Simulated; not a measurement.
Total energies of (Et2Al-mu-PH2)2 (C8H24Al2P2) from the program at PBE0-D4/def2-SVP, gas phase (1 Eh = 27.2114 eV = 2625.5 kJ/mol). The reference geometry is relaxed at PBE-D4/def2-SVP.

```xyz
36

Al    1.4623    0.6302    1.2948
C     1.9599    2.5508    1.3690
C     1.1060    3.5008    0.5149
C     2.3314   -0.8649    2.2744
C     1.7379   -2.2616    2.0319
P    -0.9925    0.3517    1.4797
Al   -1.3147   -0.6073   -0.7741
C    -2.4174    0.5987   -1.9021
C    -2.0443    2.0885   -1.8629
C    -1.4982   -2.5825   -0.6420
C    -1.1947   -3.3256   -1.9543
P     1.0890   -0.0922   -1.0425
H     1.9320    2.8662    2.4374
H     3.0319    2.6299    1.0744
H     1.4332    4.5606    0.5896
H     0.0355    3.4773    0.8123
H     1.1385    3.2336   -0.5634
H     3.4135   -0.8576    2.0079
H     2.3020   -0.6198    3.3611
H     1.7826   -2.5531    0.9602
H     2.2640   -3.0599    2.5995
H     0.6677   -2.3155    2.3277
H    -1.4619   -0.4366    2.5746
H    -1.7162    1.5584    1.7285
H    -3.4810    0.4615   -1.5988
H    -2.3657    0.2180   -2.9482
H    -0.9987    2.2637   -2.1965
H    -2.6941    2.7146   -2.5123
H    -2.1214    2.5095   -0.8372
H    -2.5361   -2.8068   -0.3033
H    -0.8392   -2.9578    0.1731
H    -1.8700   -3.0072   -2.7778
H    -0.1567   -3.1367   -2.3054
H    -1.3036   -4.4282   -1.8597
H     1.4166    0.8771   -2.0396
H     1.9027   -1.1779   -1.4909
```

```csv
state,geometry,energy (Eh)
charge 0 singlet,reference,-1485.50833
charge 1 doublet,reference,-1485.21002
charge -1 doublet,reference,-1485.48926
free Al atom (doublet),–,-242.16443
free C atom (triplet),–,-37.76066
free P atom (quartet),–,-341.02153
free H atom (doublet),–,-0.50029
```

(1) Work out the vertical ionisation energy to the doublet.

(2) Work out the vertical electron affinity, to the doublet.

(3) Give the fundamental gap IE − EA, the Mulliken electronegativity (IE + EA)/2 and the hardness (IE − EA)/2.

(4) What is the binding energy per atom against free atoms?

(1) E(charge 1 doublet) − E(charge 0 singlet) = -1485.21002 − (-1485.50833) = 0.29831 Eh = 8.12 eV. For comparison, −ε of the highest occupied level is 6.69 eV at this level, 1.43 eV less.

(2) E(charge 0 singlet) − E(charge -1 doublet) = -1485.50833 − (-1485.48926) = -0.01907 Eh = -0.52 eV; negative, so the extra electron isn't bound. The basis lacks diffuse functions, which makes affinities too small.

(3) From the values in Eh: IE − EA = 0.29831 − (-0.01907) = 0.31738 Eh = 8.64 eV; (IE + EA)/2 = 3.80 eV; (IE − EA)/2 = 4.32 eV. The HOMO–LUMO gap of the same run is 5.90 eV, 2.74 eV smaller than the fundamental gap.

(4) Atoms: 2 × (-242.16443) + 8 × (-37.76066) + 2 × (-341.02153) + 24 × (-0.50029) = -1480.46416 Eh. Binding: -1480.46416 − (-1485.50833) = 5.04417 Eh = 137.26 eV, or 3.81 eV for each of 36 atoms (no zero-point energy, no counterpoise term).

At PBE0-D4/def2-SVP the highest occupied level of the charge -1 doublet lies above zero (up to 1.97 eV). By energy differences it is unbound by 0.52 eV (vertical, to the charge 0 singlet, at PBE0-D4/def2-SVP) and held by the finite basis.

Cost: 3 timed runs behind this (PBE0-D4/def2-SVP single point; inputs of 36 atoms) took 10 to 24 s of wall time each, on 4 threads of Intel Xeon 6975P-C. Launch command: `dft run in.yaml --threads 4 --pin off --events-out ev --progress --plain --max-ram 6963MiB`. The hosts were shared, and the program was a development build.
